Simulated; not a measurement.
**Molecular dynamics of C₂H₇N₃O₂**

The input (input.yaml):

```yaml
crystal:
  periodic: [false, false, false]
  atoms:
    - { symbol: "N", position_ang: [-0.393702, -0.448486, -2.300881] }
    - { symbol: C, position_ang: [0.344481, -0.248946, -0.998509] }
    - { symbol: "N", position_ang: [-0.288884, -1.079727, 0.147031] }
    - { symbol: C, position_ang: [-0.049887, 0.169909, 1.087101] }
    - { symbol: O, position_ang: [-1.141722, 0.4377, 2.003476] }
    - { symbol: O, position_ang: [1.165943, 0.178516, 1.893113] }
    - { symbol: "N", position_ang: [0.070355, 1.075809, -0.197509] }
    - { symbol: H, position_ang: [-1.379746, -0.083871, -2.087209] }
    - { symbol: H, position_ang: [-0.00917, 0.328523, -2.935285] }
    - { symbol: H, position_ang: [1.434585, -0.443064, -1.192758] }
    - { symbol: H, position_ang: [0.430643, -1.829298, 0.43465] }
    - { symbol: H, position_ang: [-1.963229, 0.192093, 1.421309] }
    - { symbol: H, position_ang: [0.748998, 0.139136, 2.845268] }
    - { symbol: H, position_ang: [1.018335, 1.582405, -0.091098] }
basis:
  gaussian: { orbitals: STO-3G }
hamiltonian:
  xc: revpbe
md:
  timestep: 0.5
  n_steps: 500
  ensemble: nvt_langevin
  temperature: 1000.0
  initial_velocities: maxwell_boltzmann
  seed: 23360
  friction: 0.05
scf:
  lower_state_search: "off"
```

Launched with:

```bash
$ dft run input.yaml --threads 1 --pin off --max-ram 2048MiB --backend cpu --events-out ev --progress --plain --runs-dir out
```

It starts from a relaxed structure.

Output, in part (step lines, the closing report, with atoms numbered from 0):

```
md step     0: t =     0.00 fs  T =   928.6 K  F+E_penalty+E_count = -10606.62072867 eV  E_kin = 1.680380 eV  (16 SCF iters)
md step     1: t =     0.50 fs  T =   845.7 K  F+E_penalty+E_count = -10606.58656897 eV  E_kin = 1.530324 eV  (19 SCF iters)
md step     2: t =     1.00 fs  T =   824.0 K  F+E_penalty+E_count = -10606.50545076 eV  E_kin = 1.491108 eV  (19 SCF iters)
md step     3: t =     1.50 fs  T =   749.6 K  F+E_penalty+E_count = -10606.40480345 eV  E_kin = 1.356554 eV  (19 SCF iters)
md step     4: t =     2.00 fs  T =   825.3 K  F+E_penalty+E_count = -10606.30592786 eV  E_kin = 1.493502 eV  (19 SCF iters)
md step     5: t =     2.50 fs  T =   867.8 K  F+E_penalty+E_count = -10606.23267358 eV  E_kin = 1.570327 eV  (18 SCF iters)
md step     6: t =     3.00 fs  T =   897.1 K  F+E_penalty+E_count = -10606.18942233 eV  E_kin = 1.623481 eV  (18 SCF iters)
md step     7: t =     3.50 fs  T =   870.2 K  F+E_penalty+E_count = -10606.15353175 eV  E_kin = 1.574662 eV  (18 SCF iters)
[... lines left out ...]
md step   497: t =   248.50 fs  T =  1203.4 K  F+E_penalty+E_count = -10605.06717538 eV  E_kin = 2.177651 eV  (19 SCF iters)
md step   498: t =   249.00 fs  T =  1285.0 K  F+E_penalty+E_count = -10605.09399065 eV  E_kin = 2.325308 eV  (20 SCF iters)
md step   499: t =   249.50 fs  T =  1215.7 K  F+E_penalty+E_count = -10605.12590651 eV  E_kin = 2.199964 eV  (20 SCF iters)
md step   500: t =   250.00 fs  T =  1111.3 K  F+E_penalty+E_count = -10605.16292004 eV  E_kin = 2.011113 eV  (20 SCF iters)
Total energy: -10605.16295314 eV, -389.7325500903 hartree
Atom 0 at    -0.703164    -1.032235    -1.676127 Å, force    -1.382261     1.070409    -0.166669 eV/Å
Atom 1 at     0.111771    -0.409909    -0.534909 Å, force    -0.280941     0.004801    -0.021856 eV/Å
Atom 2 at    -0.256094    -1.140041     0.740526 Å, force    -1.159400     1.565120    -0.266587 eV/Å
Atom 3 at    -0.240651     0.254740     1.487443 Å, force     1.388236    -1.231859     0.981229 eV/Å
Atom 4 at    -1.388433     0.437416     2.395043 Å, force    -1.543595     2.658246    -1.981369 eV/Å
Atom 5 at     0.816262     0.498542     2.455432 Å, force     2.490734    -0.767603     0.930308 eV/Å
Atom 6 at    -0.151188     1.011819     0.116049 Å, force    -0.475096     0.800395    -0.668527 eV/Å
Atom 7 at    -1.800083    -0.719138    -1.656194 Å, force     2.254414    -0.397290     0.803145 eV/Å
Atom 8 at    -0.365316    -0.385009    -2.444659 Å, force     0.022193     0.140794    -1.172928 eV/Å
Atom 9 at     1.162231    -0.362333    -0.913054 Å, force     0.381236    -0.744838    -0.085740 eV/Å
Atom 10 at     0.442119    -1.867641     1.046933 Å, force     0.770195    -0.094674     0.374984 eV/Å
Atom 11 at    -1.920676     1.293963     1.908363 Å, force     1.205425    -2.205734     1.030623 eV/Å
Atom 12 at     1.678987    -0.176111     2.309150 Å, force    -2.023753     1.215995    -0.524443 eV/Å
Atom 13 at     0.762165     1.704775     0.001377 Å, force    -1.647387    -2.013762     0.767831 eV/Å
Dipole moment:     0.476311     0.249960    -0.258966 e Å
```

The steps, from the saved trajectory:

```
time (fs)  T (K)  potential energy less start (eV)
      0.0    929                             0.000
      8.0    724                             0.891
     16.0    615                             1.080
     24.0    810                             1.131
     32.0    780                             1.225
     40.0   1041                             1.624
     48.0   1146                             1.740
     56.0   1074                             1.909
     64.0    817                             2.123
     72.0   1090                             1.484
     80.0   1131                             1.068
     88.0    763                             2.221
     96.0    910                             1.230
    104.0   1500                             1.147
    112.0    773                             2.577
    120.0    796                             2.073
    128.0   1455                             1.844
    136.0   1221                             1.868
    144.0   1066                             1.434
    152.0    668                             1.668
    160.0    885                             1.701
    168.0    963                             1.839
    176.0   1133                             2.307
    184.0   1144                             1.998
    192.0   1037                             1.540
    200.0   1113                             1.396
    208.0   1050                             1.925
    216.0    716                             1.716
    224.0    670                             1.324
    232.0    930                             1.474
    240.0    814                             2.098
    248.0   1075                             1.541
```

All steps were run. A run of 0.25 ps of so small a system gives no equilibrium averages. Limits of this set-up: minimal basis.

The same pairs are bonded in the first frame and the last. Pairs count as bonded within 1.25 times the sum of covalent radii (0.12 Å more for H–H).

Last frame:

```xyz
14
Properties=species:S:1:pos:R:3
N -0.703 -1.032 -1.676
C 0.112 -0.410 -0.535
N -0.256 -1.140 0.741
C -0.241 0.255 1.487
O -1.388 0.437 2.395
O 0.816 0.498 2.455
N -0.151 1.012 0.116
H -1.800 -0.719 -1.656
H -0.365 -0.385 -2.445
H 1.162 -0.362 -0.913
H 0.442 -1.868 1.047
H -1.921 1.294 1.908
H 1.679 -0.176 2.309
H 0.762 1.705 0.001
```

Run time: 27 min on 1 CPU thread of a shared host.
